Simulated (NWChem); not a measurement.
```csv
,SMILES,formula,geometry optimised at
A,C=C[SiH2]O,C2H6OSi,PBE0/def2-SVP
B,C1C=C[SiH2]C=1,C4H6Si,PBE0/def2-SVP
C,CO[Si]C,"C2H6OSi, singlet",PBE0/def2-SVP
D,C=CC#C[SiH3],C4H6Si,PBE0/def2-SVP
```

Problem. Rank by dipole moment, lowest first, as NWChem gives it at PBE0/def2-SVP. Flexible species stand in one conformer each, which need not be the lowest.

Solution. B (0.58 D), D (1.11 D), A (1.64 D), C (2.32 D)
